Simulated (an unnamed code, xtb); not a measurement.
One start, two levels: C6H4, drawn as C=C=CC1=C=C1.

```xyz
10

C     -0.1697    -1.0289     0.6305
C      0.7307     1.9986    -0.3517
C      0.2450     2.1407    -1.5470
C      0.0860     0.9346    -0.7213
C     -0.4139    -0.4180    -0.4945
C      0.0745    -1.6393     1.7551
H      0.0846     2.7119    -2.4512
H     -0.9891    -0.9148    -1.2636
H      0.6315    -1.1356     2.5334
H     -0.2796    -2.6492     1.9103
```
Charge 0, spin multiplicity 1.

With GFN2-xTB in xtb 6.7.1 the first stationary point (minimum) lies 67.9 kcal/mol below the start; the intended bonds are there; point group Cs.

### Question
What does PBE-D3(BJ)/def2-TZVP, restricted in the unnamed code give from the same start?

### Answer
The same connectivity: the first stationary point (minimum) lies 62.6 kcal/mol below the start; the intended bonds are there; point group Cs.
Bond lengths (Å): C1–C5 1.323, C1–C6 1.300, C2–C3 1.414, C2–C4 1.435, C3–C4 1.341, C3–H7 1.088, C4–C5 1.438, C5–H8 1.095, C6–H9 1.093, C6–H10 1.093; angles (°): C5–C1–C6 178.9, C3–C2–C4 56.1, C2–C3–C4 62.7, C2–C3–H7 147.3, C4–C3–H7 150.0, C2–C4–C3 61.2, C2–C4–C5 147.7, C3–C4–C5 151.1, C1–C5–C4 120.7, C1–C5–H8 119.9, C4–C5–H8 119.5, C1–C6–H9 121.2, C1–C6–H10 121.2, H9–C6–H10 117.7. PBE-D3(BJ): Another start of this set ends 31.1 kcal/mol lower at this level (C#CC=C=C=C; Cs). Bonds are judged by distance (1.2 times the sum of covalent radii, 1.32 for bridging hydrogen, 1.5 where pieces are held stiffly; atoms across a flat four-ring of two O, N, S or halogen bridges, and doubly bridged s-block atoms, are not joined).
